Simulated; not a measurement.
Correlation energies from several functionals, in hartree. Species: Ga2+ [Ar] 3d10 4s1; As4+ [Ar] 3d10 4s1. Calculated with a radial shooting solver on a logarithmic mesh with Libxc functionals: non-relativistic Kohn-Sham, exchange-only B88, spin-polarised, spherical densities, point nucleus. Every spin shell is full or empty, so the densities are truly spherical. Functionals are evaluated on that one density, not self-consistently.

functional     Ga2+     As4+
PW92        -2.6610  -2.7561
Wigner      -1.5303  -1.5405
Chachiyo    -2.6213  -2.7173
PBE         -1.4018  -1.4449
AM05        -2.4543  -2.5461
revTPSS     -1.4239  -1.4652
SCAN        -1.4121  -1.4466
Tao-Mo      -1.3380  -1.3814

Time and hardware: of two timed runs behind this, the shorter needed 0.13 s of wall time and the longer 0.14 s, on one thread (processor not recorded).
